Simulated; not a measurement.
Results at the PBE0-D4/def2-TZVP geometry: LUMO energy (PBE0/def2-TZVPP) -0.38 eV; size of the dipole moment (B3LYP/def2-TZVPP) 1.29 D; HOMO–LUMO gap (PBE/def2-TZVPP) 3.99 eV.

**Question.** Which molecule gave them?
A. `CCOCN`
B. `NC1=C(O)C1`
C. `C1CS[SiH2]1`
D. `C1[SiH2]CS1`

**Answer.** D. The others give `NC1=C(O)C1`: 0.84, 1.17, 4.21; `CCOCN`: 1.25, 0.83, 6.21; `C1CS[SiH2]1`: -0.15, 1.93, 4.59.

B3LYP here is the variant with VWN-RPA as its local correlation; programs differ in this.

Wall-clock times of runs on species here: PBE0-D4/def2-TZVP vibrational analysis (3 runs), 72 s to 3.6 min each. They ran on 2 threads of various AMD EPYC and Arm Neoverse processors. Shared hosts; development build.
